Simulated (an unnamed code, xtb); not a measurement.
One start, two levels: Ge2Se3, start arrangement: square pyramid, atoms in the order Se-Se-Ge-Ge-Se.

```xyz
5

Se    -0.1952     1.0266    -1.3828
Se    -1.7191     0.0692     0.2097
Ge    -0.0158    -1.4737     0.9122
Ge     1.5082    -0.5163    -0.6804
Se     0.4218     0.8941     0.9412
```
Charge 0, spin multiplicity 1.

With GFN2-xTB in xtb 6.7.1 the first stationary point (minimum) lies 3.96 eV below the start; the atoms rearrange to a network that is planar, 5 bonds (2 Ge with 2 neighbours, 3 Se with 2 neighbours); point group C2v.

### Question
What does B3LYP (VWN5)-D3(BJ)/def2-TZVP, restricted in the unnamed code give from the same start?

### Answer
The same connectivity: the first stationary point (not tested (no Hessian)) lies 4.83 eV below the start; the atoms rearrange to a network that is planar, 5 bonds (2 Ge with 2 neighbours, 3 Se with 2 neighbours); point group C2v.
Bonds (Å): Se1–Se2 2.371, Se1–Ge4 2.359, Se2–Ge3 2.359, Ge3–Se5 2.389, Ge4–Se5 2.389; angles (°): Se2–Se1–Ge4 110.3, Se1–Se2–Ge3 110.3, Se2–Ge3–Se5 102.6, Se1–Ge4–Se5 102.6, Ge3–Se5–Ge4 114.1. The multiplicity was held at 1; other spin states were not compared, and one may lie lower. Bonds are judged by distance (1.2 times the sum of covalent radii, 1.32 for bridging hydrogen, 1.5 where pieces are held stiffly; atoms across a flat four-ring of two O, N, S or halogen bridges, and doubly bridged s-block atoms, are not joined).
